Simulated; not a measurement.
Input (FCI/STO-3G):

Input:
```yaml
crystal:
  periodic: [false, false, false]
  atoms:
    - {symbol: Li, position_ang: [-1.09905452, -0.98031635, -0.42148302]}
    - {symbol: O, position_ang: [0.35055651, 0.32100927, 0.03179574]}
    - {symbol: H, position_ang: [0.49271153, 0.37287484, 1.01008312]}
basis:
  gaussian:
    orbitals: STO-3G
magnetization: {spin_polarized: true, initial_magnetization: 2}
correlation: {method: fci, electrons: outside_noble_gas}
```

Output:

```
WARN dft: RAYON_NUM_THREADS=1 ignored (pool sized by the plan → 1); use --threads N
Functional definition: HF
integrals: 0.00 GiB planned
165 factors; integrals over basis functions are off by at most 1.3e-7 eV
mean field: 0.04 GiB planned
mean field evaluation 1: about -2222.5505 eV, gradient 7.1e0 eV
mean field evaluation 2: about -2222.6043 eV, gradient 7.1e0 eV
mean field evaluation 4: about -2223.7099 eV, gradient 1.1e0 eV
mean field evaluation 8: about -2223.7461 eV, gradient 1.1e-3 eV
mean field evaluation 16: about -2223.2326 eV, gradient 1.7e0 eV
mean field evaluation 32: about -2214.7001 eV, gradient 1.3e1 eV
mean field evaluation 64: about -2221.0452 eV, gradient 8.5e-2 eV
mean field evaluation 96: about -2222.5548 eV, gradient 7.1e0 eV
mean field -2223.74610410 eV, -81.7211620165 hartree, gradient 1.6e-6 eV, S^2 2.005110; 8 other end points of the search recorded, 0 dependent functions left out
determinant -2223.74610410 eV, -81.7211620165 hartree, with singles and doubles -2224.67541875 eV, -81.7553136998 hartree
determinant -2223.26314282 eV, -81.7034135168 hartree, with singles and doubles -2224.13781276 eV, -81.7355570441 hartree
determinant -2221.03349719 eV, -81.6214755513 hartree, with singles and doubles -2221.88629182 eV, -81.6528151759 hartree
determinant -2223.74610410 eV, -81.7211620165 hartree, with singles and doubles -2224.67632503 eV, -81.7553470049 hartree
determinant -2223.26314282 eV, -81.7034135168 hartree, with singles and doubles -2224.14065835 eV, -81.7356616177 hartree
2 core orbitals not correlated
reference -2223.70244157 eV, -81.7195574482 hartree; 5, 3 occupied and 4, 6 virtual orbitals, 165 factors
configuration interaction: 0.02 GiB planned
state -2224.69086847 eV, -81.7558814666 hartree
Total energy: -2224.69086847 eV, -81.7558814666 hartree
```
